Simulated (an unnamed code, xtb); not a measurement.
One start relaxed at several levels (xtb for GFN2-xTB, else the unnamed code in def2-TZVP with def2 ECPs; the unnamed code runs unrestricted): W(O)2(OH), ligands placed rigidly round W1: trigonal planar.

```xyz
5

W     -0.4874     0.3007    -0.0605
O     -0.5768     1.5476    -1.2050
O     -1.8369    -0.0700     0.8966
O      1.0419    -0.6309     0.1392
H      1.8594    -1.1475     0.2296
```
Charge 0, spin multiplicity 2.

Saddle points are followed down their imaginary modes. Bonds are judged by distance (1.2 times the sum of covalent radii, 1.32 for bridging hydrogen, 1.5 where pieces are held stiffly; atoms across a flat four-ring of two O, N, S or halogen bridges, and doubly bridged s-block atoms, are not joined).

The multiplicity alone is fixed; the levels may sit in different spatial states.

```csv
level,first stationary point,lowering from it (kcal/mol),final structure,point group,O–W bonds (Å),O–H bonds (Å),lowest mode (cm⁻¹),"rough cost (core-s, shared machine)"
GFN2-xTB,minimum,0.0,"same bonds, trigonal planar",C2v,1.695 to 1.802,0.968,84,-
PBE,"first-order saddle, 248i cm⁻¹",0.8,"same bonds, pyramidal, angles summing to 347°",C1,1.724 to 1.899,0.971,132,300
PBE0,"first-order saddle, 252i cm⁻¹",0.7,…,C1,…,…,…,500
```

Question: Estimate the withheld PBE0 entries.

Answer: 
- PBE0, final structure: same bonds, pyramidal, angles summing to 350°
- PBE0, O–W bonds (Å): 1.705 to 1.881
- PBE0, O–H bonds (Å): 0.959
- PBE0, lowest mode (cm⁻¹): 118

Spin–orbit coupling is left out, which matters for heavy atoms. The multiplicity was held at 2; other spin states were not compared, and one may lie lower.
GFN2-xTB: This xTB method has no spin polarisation; the multiplicity only sets the occupations.
PBE, PBE0: At the end point <S²> = 0.76.
